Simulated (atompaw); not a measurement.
Scattering properties, PAW (atompaw) potential for Lr (Z = 103)

atompaw 4.2.0.5 input, output lines left out:

```
Lr 103
LDA-PW scalarrelativistic loggrid 2001 logderivrange -7 5 301
7 7 6 5 0 0
7 1 0
6 2 1
0 0 0
c
c
c
c
c
v
v
c
c
c
c
v
v
c
c
c
v
c
c
2
2.45 2.40 1.90 2.45
n
n
y
0.5
n
custom polynom gramschmidtortho sinc
bessel
2.10
2.10
2.05
2.45
2.45
2.45
```

The phase is arctan(r·u′/u) with u = r·R(r), unwrapped; energies in Ry, scanned from -7 to 5 Ry. A pole is an energy at which the radial function vanishes at the test radius. The pseudo phase is shifted by a multiple of π to meet the all-electron one at the reference energy, and phase errors are pseudo minus all-electron; the curves can meet again beyond the range given. Levels narrower than the energy grid can be missing from the lists of poles.

```
channel  radius (bohr)  reference energy (Ry)  poles, all-electron  poles, pseudo  unbroken range about the reference energy with phases within 0.05 rad  phase error 1 Ry above the reference energy (rad)
      s           2.46                  -0.39          -5.16, 3.76    -5.16, 3.65                                                        the whole range                                             -0.002
      p           2.46                  -0.09                -1.81          -1.81                                                        the whole range                                             +0.000
      d           2.46                  -0.11                 1.58     1.57, 2.43                                                              below 2.2                                             -0.000
```

Phases in the d channel:

| E (Ry) | all-electron | pseudo |
| --- | --- | --- |
| -7.00 | 1.413 | 1.413 |
| -6.76 | 1.410 | 1.410 |
| -6.52 | 1.407 | 1.407 |
| -6.28 | 1.403 | 1.403 |
| -6.04 | 1.400 | 1.400 |
| -5.80 | 1.396 | 1.396 |
| -5.56 | 1.392 | 1.392 |
| -5.32 | 1.387 | 1.387 |
| -5.08 | 1.383 | 1.383 |
| -4.84 | 1.377 | 1.377 |
| -4.60 | 1.372 | 1.372 |
| -4.36 | 1.365 | 1.366 |
| -4.12 | 1.359 | 1.359 |
| -3.88 | 1.351 | 1.351 |
| -3.64 | 1.343 | 1.343 |
| -3.40 | 1.333 | 1.333 |
| -3.16 | 1.323 | 1.323 |
| -2.92 | 1.310 | 1.310 |
| -2.68 | 1.296 | 1.296 |
| -2.44 | 1.279 | 1.279 |
| -2.20 | 1.258 | 1.258 |
| -1.96 | 1.233 | 1.233 |
| -1.72 | 1.201 | 1.201 |
| -1.48 | 1.159 | 1.159 |
| -1.24 | 1.100 | 1.100 |
| -1.00 | 1.014 | 1.014 |
| -0.76 | 0.877 | 0.877 |
| -0.52 | 0.631 | 0.631 |
| -0.28 | 0.172 | 0.172 |
| -0.04 | -0.470 | -0.470 |
| 0.20 | -0.943 | -0.943 |
| 0.44 | -1.197 | -1.197 |
| 0.68 | -1.341 | -1.341 |
| 0.92 | -1.431 | -1.431 |
| 1.16 | -1.494 | -1.495 |
| 1.40 | -1.542 | -1.542 |
| 1.64 | -1.580 | -1.581 |
| 1.88 | -1.612 | -1.616 |
| 2.12 | -1.641 | -1.655 |
| 2.36 | -1.667 | -2.817 |
| 2.60 | -1.693 | -4.795 |
| 2.84 | -1.720 | -4.831 |
| 3.08 | -1.748 | -4.858 |
| 3.32 | -1.778 | -4.883 |
| 3.56 | -1.813 | -4.910 |
| 3.80 | -1.855 | -4.939 |
| 4.04 | -1.906 | -4.971 |
| 4.28 | -1.974 | -5.009 |
| 4.52 | -2.067 | -5.053 |
| 4.76 | -2.204 | -5.109 |
| 5.00 | -2.419 | -5.179 |

Run time: the atompaw run behind this needed 7.5 s on one thread (processor not recorded).
